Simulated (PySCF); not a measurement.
## Atomic charges against the basis set

C5H8O2.
SMILES with atom numbers: `[CH3:1][O:2][C:3](=[O:4])[CH:5]1[CH2:6][CH2:7]1` (hydrogens: H8, H9, H10 on C1; H11 on C5; H12, H13 on C6; H14, H15 on C7)

Geometry (PBE0-D3(BJ)/def2-SVP, Å), atoms numbered from 1 in this order:
```xyz
15
C5H8O2 angstrom
C      2.6999    0.2847    0.4137
O      1.4589   -0.3772    0.5786
C      0.4099    0.1997   -0.0188
O      0.4920    1.2180   -0.6603
C     -0.8388   -0.5666    0.2073
C     -1.8428   -0.5826   -0.9210
C     -2.1210    0.2251    0.2926
H      2.6726    1.2875    0.8657
H      3.4508   -0.3362    0.9160
H      2.9476    0.3963   -0.6522
H     -0.7319   -1.4591    0.8263
H     -2.3951   -1.5118   -1.0800
H     -1.5519   -0.0461   -1.8276
H     -2.8730   -0.1258    1.0033
H     -2.0190    1.3101    0.2098
```

PBE0 throughout (PySCF), one geometry, spherical d and f functions. Isolated species at its PBE0-D3(BJ)/def2-SVP geometry (one conformer only). Atoms taken as equivalent share a column and are averaged. The first 7 of 10 kinds of atom are listed.

Mulliken charges (e):

```csv
basis,functions,C1,O2,C3,O4,C5,C6/C7,H8/H9/H10
STO-3G,43,-0.133,-0.190,+0.240,-0.248,-0.114,-0.167,+0.098
pcSseg-0,79,-0.332,-0.646,+0.754,-0.516,-0.520,-0.405,+0.243
6-31G,79,-0.252,-0.514,+0.565,-0.445,-0.271,-0.330,+0.193
6-31G*,114,-0.290,-0.467,+0.638,-0.475,-0.268,-0.361,+0.192
cc-pVDZ,138,+0.059,-0.274,+0.288,-0.277,-0.178,-0.028,+0.057
def2-SVP,138,+0.116,-0.329,+0.285,-0.267,-0.219,-0.058,+0.056
pcSseg-1,159,-0.040,-0.464,+0.555,-0.431,-0.344,-0.181,+0.122
aug-cc-pVDZ,233,+0.793,-0.526,+0.237,-0.577,+1.317,+0.840,-0.161
"6-311+G(2d,p)",237,-0.240,-0.346,+0.388,-0.489,+0.038,-0.235,+0.161
def2-TZVP,265,-0.224,-0.224,+0.267,-0.358,-0.055,-0.245,+0.137
cc-pVTZ,322,-0.119,-0.202,+0.274,-0.335,-0.076,-0.218,+0.097
IGLO-III,325,-0.227,-0.278,+0.449,-0.481,-0.008,-0.235,+0.136
```

IAO charges (e):

| basis | functions | C1 | O2 | C3 | O4 | C5 | C6/C7 | H8/H9/H10 |
| --- | --- | --- | --- | --- | --- | --- | --- | --- |
| STO-3G | 43 | -0.262 | -0.182 | +0.264 | -0.261 | -0.190 | -0.261 | +0.141 |
| pcSseg-0 | 79 | -0.231 | -0.313 | +0.469 | -0.455 | -0.205 | -0.279 | +0.158 |
| 6-31G | 79 | -0.252 | -0.314 | +0.467 | -0.460 | -0.191 | -0.282 | +0.164 |
| 6-31G* | 114 | -0.211 | -0.335 | +0.521 | -0.483 | -0.194 | -0.269 | +0.152 |
| cc-pVDZ | 138 | -0.210 | -0.331 | +0.517 | -0.477 | -0.195 | -0.272 | +0.151 |
| def2-SVP | 138 | -0.201 | -0.330 | +0.514 | -0.478 | -0.192 | -0.263 | +0.148 |
| pcSseg-1 | 159 | -0.209 | -0.336 | +0.520 | -0.489 | -0.195 | -0.269 | +0.153 |
| aug-cc-pVDZ | 233 | -0.218 | -0.340 | +0.528 | -0.495 | -0.197 | -0.279 | +0.156 |
| 6-311+G(2d,p) | 237 | -0.220 | -0.342 | +0.530 | -0.496 | -0.197 | -0.280 | +0.157 |
| def2-TZVP | 265 | -0.218 | -0.343 | +0.534 | -0.496 | -0.199 | -0.280 | +0.156 |
| cc-pVTZ | 322 | -0.219 | -0.341 | +0.533 | -0.494 | -0.199 | -0.280 | +0.156 |
| IGLO-III | 325 | -0.220 | -0.343 | +0.532 | -0.497 | -0.198 | -0.281 | +0.157 |

Some averages cover members that differ in this geometry, most widely: H8/H9/H10, Mulliken in aug-cc-pVDZ -0.296 to -0.090 e.

Question: Which scheme is steadiest as the basis changes?

Answer: Largest range over the bases for any column: IAO 0.27 e, Mulliken 1.84 e. IAO charges move least and Mulliken charges most, counted in e. Without the minimal STO-3G basis the ranges are IAO 0.07, Mulliken 1.84 e.

Question: How much do the charges still move between the two largest bases, cc-pVTZ and IGLO-III?

Answer: At most, over all atoms: Mulliken 0.175 e, IAO 0.003 e.

Question: What do the same runs give for the total energy, the frontier levels and the dipole moment?

Answer: 
| basis | energy (Eh) | HOMO (eV) | LUMO (eV) | μ (D) |
| --- | --- | --- | --- | --- |
| STO-3G | -340.9645 | -4.28 | 3.65 | 1.01 |
| pcSseg-0 | -344.5659 | -8.09 | 0.28 | 1.45 |
| 6-31G | -345.2657 | -7.85 | 0.42 | 1.49 |
| 6-31G* | -345.3804 | -7.67 | 0.70 | 1.57 |
| cc-pVDZ | -345.4073 | -7.72 | 0.62 | 1.56 |
| def2-SVP | -345.1352 | -7.87 | 0.50 | 1.56 |
| pcSseg-1 | -345.3497 | -8.01 | 0.37 | 1.64 |
| aug-cc-pVDZ | -345.4301 | -7.99 | 0.01 | 1.71 |
| 6-311+G(2d,p) | -345.4875 | -8.02 | 0.25 | 1.69 |
| def2-TZVP | -345.5181 | -7.98 | 0.35 | 1.70 |
| cc-pVTZ | -345.5075 | -7.93 | 0.41 | 1.67 |
| IGLO-III | -345.5242 | -8.01 | 0.28 | 1.70 |

The dipole is fixed by the density alone, so its range of 0.70 D shows that the density itself changes with the basis, not only its division among atoms.

Cost: 12 timed runs behind this (inputs of 15 atoms) took 3.3 to 42 s of wall time each (median 14 s), on one thread of Arm Neoverse V2 (where recorded). For example: PBE0/STO-3G NMR shielding, 3.3 s; PBE0/pcSseg-0 NMR shielding, 6.7 s; PBE0/def2-SVP NMR shielding, 10 s; PBE0/6-311+G(2d,p) NMR shielding, 26 s; PBE0/def2-TZVP NMR shielding, 30 s; PBE0/cc-pVTZ NMR shielding, 42 s. The times give a sense of scale, and aren't a controlled comparison. Some hosts were shared with other jobs.
